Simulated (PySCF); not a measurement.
PySCF input (TPSSh/def2-TZVPD):

```python
from pyscf import gto, scf, dft

mol = gto.M(
    atom='''
    C     1.49283847    0.11803120    0.55134312
    C     1.16184014    0.76198898   -0.60934125
    O    -0.14198325    0.55123844   -0.92403923
    C    -0.68484165   -0.25804537    0.06303390
    C     0.33068342   -0.53717572    0.99505878
    C    -2.00189838   -0.62259058   -0.01985084
    H     2.46199795    0.12242251    1.02121487
    H     1.72123633    1.37892661   -1.29021849
    H     0.21271719   -1.14361675    1.87678564
    H    -2.61878457   -0.28921796   -0.83986148
    H    -2.43303289   -1.25167297    0.74293099
    ''',
    basis='def2-tzvpd',
    charge=0,
    spin=1,
    verbose=4,
)

mf = dft.UKS(mol, xc='tpssh').density_fit(auxbasis='def2-universal-jkfit')
mf.grids.level = 3
mf.conv_tol = 1e-9
mf.max_cycle = 100
mf.max_memory = 1500
mf.kernel()
if not mf.converged:
    mf = mf.newton()
    mf.kernel(mf.make_rdm1())
for _ in range(2):
    mo, _, stable, _ = mf.stability(return_status=True)
    if stable:
        break
    mf.kernel(mf.make_rdm1(mo, mf.mo_occ))
mf.analyze()
```

End of the output:

```
Extra cycle  E= -268.820994887411  delta_E= 2.01e-10  |g|= 2.62e-05  |ddm|= 4.23e-05
converged SCF energy = -268.820994887411  <S^2> = 0.77924693  2S+1 = 2.0290362
uhf_internal: lowest eigs of H = [0.20126503 0.26292335 0.32307844]
<class 'pyscf.df.df_jk.DFUKS'> wavefunction is stable in the internal stability analysis
**** SCF Summaries ****
Total Energy =                        -268.820994887411302
Nuclear Repulsion Energy =             214.285690799726837
One-electron Energy =                 -787.384011432452894
Two-electron Energy =                  304.277325745314783
Two-electron Coulomb Energy =          341.918006169744615
DFT Exchange-Correlation Energy =      -37.640680424429810
HOMO-LUMO gap [eV] =                     2.084799626936662
**** MO energy ****
                             alpha | beta                alpha | beta
MO #1   energy= -19.112972434442   | -19.1117416416851  occ= 1 | 1
MO #2   energy= -10.1716827342039  | -10.1725195312172  occ= 1 | 1
MO #3   energy= -10.169650969537   | -10.1663186544087  occ= 1 | 1
MO #4   energy= -10.1215616056283  | -10.1204332398105  occ= 1 | 1
MO #5   energy= -10.1185650953678  | -10.1155843124257  occ= 1 | 1
MO #6   energy= -10.1157310280997  | -10.1062324425266  occ= 1 | 1
MO #7   energy= -1.08249345459495  | -1.07996533133742  occ= 1 | 1
MO #8   energy= -0.789150490411661 | -0.783638818477705 occ= 1 | 1
MO #9   energy= -0.765280979788812 | -0.757292355052098 occ= 1 | 1
MO #10  energy= -0.661967009995095 | -0.644857377423445 occ= 1 | 1
MO #11  energy= -0.584875709294863 | -0.581889928358521 occ= 1 | 1
MO #12  energy= -0.542404434476889 | -0.538925866462588 occ= 1 | 1
MO #13  energy= -0.50843140144935  | -0.503942208377399 occ= 1 | 1
MO #14  energy= -0.440641008852851 | -0.437622428141728 occ= 1 | 1
MO #15  energy= -0.439861832524154 | -0.429487570584507 occ= 1 | 1
MO #16  energy= -0.40770268873528  | -0.404150485554724 occ= 1 | 1
MO #17  energy= -0.39318565861532  | -0.39099988184721  occ= 1 | 1
MO #18  energy= -0.378596984064701 | -0.377016323831222 occ= 1 | 1
MO #19  energy= -0.351256736562714 | -0.349247884579654 occ= 1 | 1
MO #20  energy= -0.288494061756643 | -0.269545626195425 occ= 1 | 1
MO #21  energy= -0.276360372513841 | -0.251303771841265 occ= 1 | 1
MO #22  energy= -0.167848245893918 | -0.091233272095657 occ= 1 | 0
MO #23  energy= 0.00399776653413294 | 0.0123196251729814 occ= 0 | 0
MO #24  energy= 0.00999020184393044 | 0.0201252522693668 occ= 0 | 0
MO #25  energy= 0.0246340615804639 | 0.0275474708399997 occ= 0 | 0
MO #26  energy= 0.0344614423574443 | 0.0360959586656768 occ= 0 | 0
MO #27  energy= 0.0469025671061709 | 0.0551748882177643 occ= 0 | 0
MO #28  energy= 0.0547593067321059 | 0.0569296760178469 occ= 0 | 0
MO #29  energy= 0.0611928911160721 | 0.0637807621955363 occ= 0 | 0
MO #30  energy= 0.070243812182048  | 0.0724461774007662 occ= 0 | 0
MO #31  energy= 0.0734169279849613 | 0.0833557211833283 occ= 0 | 0
MO #32  energy= 0.0860949920259583 | 0.0879831592900369 occ= 0 | 0
MO #33  energy= 0.104726383359045  | 0.106021999733382  occ= 0 | 0
MO #34  energy= 0.124300077893632  | 0.129371094988207  occ= 0 | 0
MO #35  energy= 0.13227055268867   | 0.134781462840127  occ= 0 | 0
MO #36  energy= 0.134232342076085  | 0.137678098678905  occ= 0 | 0
MO #37  energy= 0.147759559050862  | 0.150947463343389  occ= 0 | 0
MO #38  energy= 0.156206381810874  | 0.164463743001632  occ= 0 | 0
MO #39  energy= 0.163022324604803  | 0.171940205152621  occ= 0 | 0
MO #40  energy= 0.177252642069955  | 0.180309778279005  occ= 0 | 0
MO #41  energy= 0.17990193294475   | 0.187713423970377  occ= 0 | 0
MO #42  energy= 0.194044323079909  | 0.199269999770757  occ= 0 | 0
MO #43  energy= 0.199499172900988  | 0.202865768338818  occ= 0 | 0
MO #44  energy= 0.207368299710823  | 0.211293234540052  occ= 0 | 0
MO #45  energy= 0.217331408939238  | 0.219532343094046  occ= 0 | 0
MO #46  energy= 0.228898615097991  | 0.23070861209062   occ= 0 | 0
MO #47  energy= 0.230170703446556  | 0.233730124853974  occ= 0 | 0
MO #48  energy= 0.235619049059438  | 0.238912007589711  occ= 0 | 0
MO #49  energy= 0.237722533746103  | 0.241252821267224  occ= 0 | 0
MO #50  energy= 0.251687051157228  | 0.255242828767775  occ= 0 | 0
MO #51  energy= 0.264827615940846  | 0.26704163555456   occ= 0 | 0
MO #52  energy= 0.268500465360551  | 0.271775753517188  occ= 0 | 0
MO #53  energy= 0.271379314608067  | 0.274241216225813  occ= 0 | 0
MO #54  energy= 0.289461717781741  | 0.290941345233672  occ= 0 | 0
MO #55  energy= 0.290082737119342  | 0.293199946666069  occ= 0 | 0
MO #56  energy= 0.293910337130963  | 0.297506584712046  occ= 0 | 0
MO #57  energy= 0.296315276853072  | 0.302833634731123  occ= 0 | 0
MO #58  energy= 0.308465242911516  | 0.312112080810565  occ= 0 | 0
MO #59  energy= 0.313598495034925  | 0.318437821033106  occ= 0 | 0
MO #60  energy= 0.320176177249961  | 0.324346606505652  occ= 0 | 0
MO #61  energy= 0.33630081427611   | 0.339994056990696  occ= 0 | 0
MO #62  energy= 0.337784420735916  | 0.340218218112342  occ= 0 | 0
MO #63  energy= 0.346900601142265  | 0.352289889890382  occ= 0 | 0
MO #64  energy= 0.348724523435514  | 0.353788790114667  occ= 0 | 0
MO #65  energy= 0.35565319569614   | 0.358899869572338  occ= 0 | 0
MO #66  energy= 0.363843479245718  | 0.368236024859212  occ= 0 | 0
MO #67  energy= 0.36504409649853   | 0.368955613824139  occ= 0 | 0
MO #68  energy= 0.379721759457289  | 0.381712600762098  occ= 0 | 0
MO #69  energy= 0.388145049368222  | 0.392143435113127  occ= 0 | 0
MO #70  energy= 0.391701500708309  | 0.396508913221777  occ= 0 | 0
MO #71  energy= 0.400504567099182  | 0.403447428081337  occ= 0 | 0
MO #72  energy= 0.410964375027657  | 0.416387269958601  occ= 0 | 0
MO #73  energy= 0.429409045294604  | 0.431641673631341  occ= 0 | 0
MO #74  energy= 0.431384302159423  | 0.435523604955063  occ= 0 | 0
MO #75  energy= 0.438521524759253  | 0.442086650858147  occ= 0 | 0
MO #76  energy= 0.448411416952596  | 0.450684880809764  occ= 0 | 0
MO #77  energy= 0.461544109288368  | 0.46750758355852   occ= 0 | 0
MO #78  energy= 0.466639563722516  | 0.469861147252179  occ= 0 | 0
MO #79  energy= 0.480425219889929  | 0.488537510699493  occ= 0 | 0
MO #80  energy= 0.48789014499287   | 0.490101973193405  occ= 0 | 0
MO #81  energy= 0.504917790655685  | 0.506839814637401  occ= 0 | 0
MO #82  energy= 0.510837248533288  | 0.518575623558869  occ= 0 | 0
MO #83  energy= 0.515177533306929  | 0.520439615370178  occ= 0 | 0
MO #84  energy= 0.530873427093188  | 0.533023422970155  occ= 0 | 0
MO #85  energy= 0.545141617037156  | 0.549022127443898  occ= 0 | 0
MO #86  energy= 0.546546551308322  | 0.560067209603242  occ= 0 | 0
MO #87  energy= 0.566670630090654  | 0.568697173980064  occ= 0 | 0
MO #88  energy= 0.569136259553716  | 0.572556730237071  occ= 0 | 0
MO #89  energy= 0.572852392712995  | 0.575778626657957  occ= 0 | 0
MO #90  energy= 0.593974627670315  | 0.599267997908655  occ= 0 | 0
MO #91  energy= 0.606135492692518  | 0.608802714522619  occ= 0 | 0
MO #92  energy= 0.617280599658621  | 0.618861822828821  occ= 0 | 0
MO #93  energy= 0.620492448194271  | 0.621995234041813  occ= 0 | 0
MO #94  energy= 0.641179372521547  | 0.644448719273472  occ= 0 | 0
MO #95  energy= 0.654643957817672  | 0.661006332522779  occ= 0 | 0
MO #96  energy= 0.659501242865907  | 0.665876663987373  occ= 0 | 0
MO #97  energy= 0.676023359626296  | 0.679521470260765  occ= 0 | 0
MO #98  energy= 0.677760662260862  | 0.683317369299127  occ= 0 | 0
MO #99  energy= 0.684648452887652  | 0.690550877369273  occ= 0 | 0
MO #100 energy= 0.694096335808137  | 0.699292588217188  occ= 0 | 0
MO #101 energy= 0.706464152490166  | 0.712904554663549  occ= 0 | 0
MO #102 energy= 0.714656809653379  | 0.71919630205585   occ= 0 | 0
MO #103 energy= 0.715416702687075  | 0.719841985859741  occ= 0 | 0
MO #104 energy= 0.722646940807047  | 0.726212497105385  occ= 0 | 0
[...]
```

It need not be the lowest isomer of its formula.
